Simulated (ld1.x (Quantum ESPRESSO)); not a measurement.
**Logarithmic derivatives: U (Z = 92), ultrasoft**

ld1.x (Quantum ESPRESSO) 7.5 input, shortened:

```
&input
   title='U', zed=92., rel=1, dft='PBE', iswitch=3,
   config='[Rn] 5f3 6d1 7s2 7p0'
 /
 &inputp
   pseudotype=3, tm=.true., lloc=-1, rcloc=3.10,
   nlcc=.true.,
   which_augfun='PSQ', rmatch_augfun=1.70
 /
8
6S  1  0   2.00   0.00  1.85  2.60  0.0
7S  2  0   2.00   0.00  1.85  2.60  0.0
6P  2  1   6.00   0.00  2.35  2.50  0.0
7P  3  1   0.00   0.00  2.35  2.50  0.0
6D  3  2   1.00   0.00  3.30  3.70  0.0
6D  3  2   0.00   0.15  3.30  3.70  0.0
5F  4  3   3.00   0.00  1.55  1.80  0.0
5F  4  3   0.00   0.35  1.55  1.80  0.0
 &test
   configts(1)='5f3 6s2 6p6 6d1 7s2 7p0'
 /
```

The phase is arctan(r·u′/u) with u = r·R(r), unwrapped; energies in Ry, scanned from -6 to 5 Ry. A pole is an energy at which the radial function vanishes at the test radius. The pseudo phase is shifted by a multiple of π to meet the all-electron one at the reference energy, and phase errors are pseudo minus all-electron; the curves can meet again beyond the range given. Levels narrower than the energy grid can be missing from the lists of poles.

Problem. For each channel, where are the poles, and over which energies does the pseudopotential scatter like the atom?

Solution.

```csv
channel,radius (bohr),reference energy (Ry),"poles, all-electron","poles, pseudo",unbroken range about the reference energy with phases within 0.05 rad,phase error 1 Ry above the reference energy (rad)
s,3.99,-0.31,"0.54, 4.61","0.54, 4.52",below 2.0,-0.001
p,3.99,-0.08,"-1.68, 1.53","-1.68, 1.51, 4.53",below 2.6,-0.002
d,3.99,-0.17,"0.15, 3.16","0.15, 3.15",below 4.5,+0.000
f,3.99,-0.25,"-0.22, 2.08","-0.22, 2.08",below 3.3,+0.000
```

The ghost test of this file was not conclusive. Its overlap operator is not positive definite in a basis up to 400 Ry (lowest eigenvalue s -0.15), so the file is unfit for use: the generalised eigenproblem breaks down once the basis is large enough, and its test numbers describe a broken file.

Phases in the f channel:

```csv
E (Ry),all-electron,pseudo
-6.00,1.471,1.471
-5.74,1.469,1.469
-5.48,1.467,1.467
-5.22,1.464,1.464
-4.96,1.462,1.462
-4.70,1.459,1.459
-4.44,1.456,1.456
-4.18,1.452,1.452
-3.92,1.449,1.449
-3.66,1.445,1.445
-3.40,1.441,1.441
-3.14,1.436,1.436
-2.88,1.430,1.430
-2.62,1.424,1.424
-2.36,1.417,1.417
-2.10,1.409,1.409
-1.84,1.400,1.400
-1.58,1.388,1.388
-1.32,1.374,1.374
-1.06,1.356,1.356
-0.80,1.329,1.329
-0.54,1.284,1.284
-0.28,0.687,0.688
-0.02,-1.847,-1.847
0.24,-1.961,-1.961
0.50,-2.151,-2.151
0.76,-2.682,-2.682
1.02,-3.832,-3.831
1.28,-4.363,-4.362
1.54,-4.550,-4.549
1.80,-4.646,-4.644
2.06,-4.709,-4.707
2.32,-4.761,-4.758
2.58,-4.812,-4.808
2.84,-4.876,-4.866
3.10,-4.976,-4.954
3.36,-5.207,-5.131
3.62,-6.119,-5.720
3.88,-7.288,-7.055
4.14,-7.579,-7.501
4.40,-7.689,-7.646
4.66,-7.748,-7.718
4.92,-7.787,-7.762
```

The calculation behind this took 2.1 s of wall time on one thread (processor not recorded).
